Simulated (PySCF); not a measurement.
C3H3, charge +1, multiplicity 1. Atoms are numbered in the order given.

```xyz
6

C      0.0000     0.0000     1.3280
C      0.0000     0.0000     0.1040
C      0.0000     0.0000    -1.2357
H      0.0000     0.0000     2.4041
H      0.0000    -0.9387    -1.7910
H      0.0000     0.9387    -1.7910
```
Charge +1, spin multiplicity 1.

The structure is a stationary point at PBE0-D3(BJ)/def2-TZVP. The multiplicity is an assumed one; other spin states were not compared. The isomer is the one that the SMILES or the coordinates give; other isomers of the formula were not compared.

The numbers are results of M06-2X/def2-TZVPD in PySCF, not measurements.

Mulliken values depend strongly on the basis, most of all with diffuse functions as here. ESP charges are fitted to the potential on shells at 1.4 to 2.0 van der Waals radii. Atomic charges (e):

| atom | ESP fit | meta-Löwdin | IAO | Mulliken |
|---|---|---|---|---|
| C1 | -0.01 | 0.17 | … | -0.08 |
| C2 | 0.07 | 0.01 | 0.01 | 0.12 |
| C3 | 0.15 | 0.11 | … | -0.08 |
| H4 | 0.36 | 0.25 | … | 0.47 |
| H5 | 0.21 | 0.23 | 0.26 | 0.28 |
| H6 | 0.21 | 0.23 | 0.26 | 0.28 |

Task: Some entries are withheld; supply them. (An estimate is asked for; the answer gives what the named calculation found.)

Result: 
- C1, IAO: 0.14
- C3, IAO: 0.04
- H4, IAO: 0.29
